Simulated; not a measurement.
Results of a calculation; reference values are marked as such.
All-electron atom: P III in [Ne] 3s2 3d1 (not the ground configuration).

Code: a radial shooting solver on a logarithmic mesh with Libxc functionals. Model: non-relativistic Kohn-Sham, r2SCAN, spin-unpolarised, spherical densities, point nucleus; meta-GGA in the generalised Kohn-Sham scheme.

Energy parts (hartree):
part                      energy
total                 -339.61346
kinetic                339.18812
electron-nucleus      -796.54112
Hartree                140.03763
exchange-correlation   -22.29808

Orbitals (lengths in bohr, moments of r in powers of bohr; <r^-3> diverges for s and p1/2):
orbital  occ.  eigenvalue (hartree)  <r^-3>      <r^4>     <r>    <r^2>
1s          2             -77.85354       -  0.0005473  0.1040  0.01454
2s          2              -7.50718       -     0.1863  0.5183   0.3198
2p          6              -5.65411   63.20     0.1853  0.4829   0.2919
3s          2              -1.31405       -      18.84   1.740    3.463
3p          0              -0.94137   5.484      31.91   1.950    4.404
3d          1              -0.46025  0.2501      124.7   2.626    8.229
4s          0              -0.40574       -      609.5   4.297    20.68

The highest occupied level is 3d at -12.524 eV. The configuration is held as typed, so some empty levels lie below it. Virial ratio -V/T = 2.00125. The density falls to 0.001 e/bohr^3 at r = 3.82 bohr.

Run time: the calculation behind this took 0.06 s (wall time) on one thread (processor not recorded).
